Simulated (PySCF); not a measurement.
One of the candidates below gave these computed data.

All candidates are C10H16.

| technique | computed result |
| --- | --- |
| Rotational structure | rotational constants A, B, C: 1.937, 0.806, 0.658 GHz [GFN2-xTB] |
| 13C NMR | chemical shifts (computed TMS as zero) by class: 158.8 (1 C), 153.7 (1 C), 150.6 (1 C), 136.6 (1 C), 121.3 (1 C), 116.7 (1 C), 49.9 (1 C), 28.2 (1 C), 28.2 (1 C), 17.9 (1 C) ppm [GIAO PBE0/pcSseg-1] |
| 1H NMR | chemical shifts (computed TMS as zero) by class: 6.12 (1 H), 5.60 (1 H), 5.40 (1 H), 5.23 (1 H), 5.12 (1 H), 4.85 (1 H), 2.98 (2 H), 2.18 (2 H), 2.04 (3 H), 1.01 (3 H) ppm [GIAO PBE0/pcSseg-1] |
| Dipole | 0.31 D [PBE0/pcSseg-1] |

Electronic properties: PySCF, gas phase, density fitting. Levels stand in brackets. The structure is a single GFN2-xTB conformer in the gas phase; no vibrational or solvent corrections. Each NMR value is the plain mean over a class of atoms that symmetry, rotation or inversion makes alike.

Problem. Which candidate is it?
A. `C[C@]12C[C@](C3CCC3)(C1)C2`
B. `C1CC([C@]23CC[C@H](C2)C3)C1`
C. `C#CC[C@H](C)C/C(C)=C\C`
D. `C=CC/C(=C/CC)C(=C)C`

Solution. D. It is `C=CC/C(=C/CC)C(=C)C`. Numbering: `[CH2:1]=[CH:2][CH2:3]/[C:4](=[CH:5]/[CH2:6][CH3:7])[C:8](=[CH2:9])[CH3:10]`. Its formula, C10H16, gives 3 degrees of unsaturation: 0 rings and 3 π bonds in the structure found. 10 carbons fall into 10 classes; from least to most shielded: fully substituted alkene carbon [C8] (158.8 ppm), alkene CH carbon [C2] (153.7 ppm), fully substituted alkene carbon [C4] (150.6 ppm), alkene CH carbon [C5] (136.6 ppm), terminal =CH2 carbon [C1] (121.3 ppm), terminal =CH2 carbon [C9] (116.7 ppm), allylic carbon [C3] (49.9 ppm), allylic carbon [C10] (28.2 ppm), allylic carbon [C6] (28.2 ppm), methyl carbon [C7] (17.9 ppm). Hydrogen classes from least to most shielded: 1 H on an alkene CH carbon, C2 (6.12 ppm), 1 H on an alkene CH carbon, C5 (5.60 ppm), 1 H on a terminal =CH2 carbon, C1 (5.40 ppm), 1 H on a terminal =CH2 carbon, C1 (5.23 ppm), 1 H on a terminal =CH2 carbon, C9 (5.12 ppm), 1 H on a terminal =CH2 carbon, C9 (4.85 ppm), 2 H on an allylic carbon, C3 (2.98 ppm, a mean of values up to 0.5 ppm apart in this geometry), 2 H on an allylic carbon, C6 (2.18 ppm, a mean of values up to 0.6 ppm apart in this geometry), 3 H on an allylic carbon, C10 (2.04 ppm, a mean of values up to 1.1 ppm apart in this geometry), 3 H on a methyl carbon, C7 (1.01 ppm). The optimised geometry has point group C1 and is an asymmetric top.

The others, at the same levels:
- `C#CC[C@H](C)C/C(C)=C\C` fails: its computed 13C shifts are 141.4 (1 C), 130.2 (1 C), 87.4 (1 C), 78.2 (1 C), 39.5 (1 C), 33.5 (1 C), 28.8 (1 C), 27.6 (1 C), 18.2 (1 C), 17.6 (1 C) ppm, 1H shifts are 5.73 (1 H), 3.05 (1 H), 2.49 (1 H), 2.43 (1 H), 1.79 (3 H), 1.78 (3 H), 1.65 (1 H), 1.58 (1 H), 1.50 (1 H), 1.04 (3 H) ppm and smallest rotational constant is 0.689 GHz (against 0.658 GHz).
- `C[C@]12C[C@](C3CCC3)(C1)C2` fails: it has 7 carbon classes against 10; its computed 13C shifts are 49.1 (3 C), 42.0 (1 C), 36.5 (1 C), 36.1 (1 C), 23.5 (2 C), 21.1 (1 C), 16.6 (1 C) ppm, 1H shifts are 2.51 (1 H), 1.95 (1 H), 1.95 (2 H), 1.85 (2 H), 1.69 (1 H), 1.34 (3 H), 1.20 (6 H) ppm and rotational constant A is 3.608 GHz (against 1.937 GHz).
- `C1CC([C@]23CC[C@H](C2)C3)C1` fails: it has 8 carbon classes against 10; its computed 13C shifts are 56.4 (1 C), 38.0 (2 C), 37.8 (1 C), 37.2 (1 C), 32.1 (1 C), 31.7 (1 C), 23.7 (2 C), 16.7 (1 C) ppm, 1H shifts are 2.51 (1 H), 2.31 (1 H), 2.01 (2 H), 2.00 (1 H), 1.85 (2 H), 1.74 (1 H), 1.73 (2 H), 1.43 (2 H), 1.34 (2 H), 0.70 (2 H) ppm and rotational constant A is 3.111 GHz (against 1.937 GHz).

Each candidate is one conformer, not necessarily the lowest. The conformers computed, where there is a choice (atom-mapped SMILES and torsion angles):
- `[CH2:1]=[CH:2][CH2:3]/[C:4](=[CH:5]/[CH2:6][CH3:7])[C:8](=[CH2:9])[CH3:10]`: C1–C2–C3–C4 126°, C2–C3–C4–C5 89°, C4–C5–C6–C7 -115°, C3–C4–C8–C9 -107°
- `[CH:1]#[C:2][CH2:3][C@H:4]([CH3:5])[CH2:6]/[C:7]([CH3:8])=[CH:9]\[CH3:10]`: C2–C3–C4–C5 63°, C3–C4–C6–C7 -176°, C4–C6–C7–C8 79°
- `[CH3:1][C@:2]12[CH2:3][C@:4]([CH:5]3[CH2:6][CH2:7][CH2:8]3)([CH2:9]1)[CH2:10]2`: C3–C4–C5–C6 173°

The conformers of `C1CC([C@]23CC[C@H](C2)C3)C1` aren't listed.

Cost: 4 timed runs behind this (PBE0/pcSseg-1 NMR shielding; inputs of 26 atoms) took 63 s to 1.9 min of wall time each, on one thread of Arm Neoverse N1 or Intel Xeon at 2.7 GHz (where recorded). Some hosts were shared, so the times are rough.
